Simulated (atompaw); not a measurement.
PBEsol PAW (atompaw) dataset for protactinium, scalar-relativistic all-electron reference.

```
Element                 : protactinium (Pa)
Generator               : atompaw 4.2.0.5
Type                    : PAW
Functional              : PBEsol
Relativity              : scalar-relativistic
Frozen core             : [Rn]
Valence charge          : 5
Reference configuration : 5f2 6d1.5 7s1.5 7p0
Partial waves           : 7s (bound): rc 3.00 bohr; 7s channel at 0.55 Ry: rc 3.00 bohr; 7p (bound, empty): rc 3.00 bohr; 7p channel at 0.2 Ry: rc 3.00 bohr; 6d (bound): rc 3.00 bohr; 6d channel at 0.35 Ry: rc 3.00 bohr; 5f (bound): rc 3.00 bohr; 5f channel at 1.65 Ry: rc 3.00 bohr
Local potential         : ultrasoft scheme with l = 4 at 0 Ry, radius 2.50 bohr
Core correction         : smooth core density matched at 1.90 bohr
Augmentation charge     : gaussian compensation charge, radius 2.55 bohr; PAW radius 3.00 bohr; waves and projectors: custom polynom2 7 10 vanderbiltortho
```

All-electron outer shells of the reference configuration (PBEsol, scalar-relativistic, ld1.x):

| shell | level (eV) | outermost node (bohr) | outermost maximum (bohr) |
| --- | --- | --- | --- |
| 6s | -45.29 | 0.80 | 1.39 |
| 6p | -22.01 | 0.91 | 1.65 |
| 7s | -4.02 | 1.80 | 3.58 |
| 6d | -2.15 | 1.10 | 2.49 |
| 5f | -1.96 | 0.45 | 1.11 |
| 7p | -1.07 | 2.27 | 5.09 |

Q: Estimate the cutoffs (Ry, on a coarse ladder) from which the occupation-weighted sum of valence levels, in a spherical-Bessel basis at the reference potential, stays within 10 and 1 mRy of its value at 400 Ry.

A: 15 Ry and 35 Ry.

Q: Does the potential have ghost states?

A: Ghost states, extra bound levels that the all-electron valence spectrum of the same l lacks: s at -50.6 eV, p at -22.0 eV. A true bound ghost makes a file unfit for plane-wave use.

Q: Is the overlap operator S = 1 + Σ q|β⟩⟨β| positive definite (Bessel basis up to 400 Ry)?

A: Yes: its lowest eigenvalue is 0.34 (s channel).

The atompaw run behind this needed 27 s of wall time on one thread (processor not recorded).
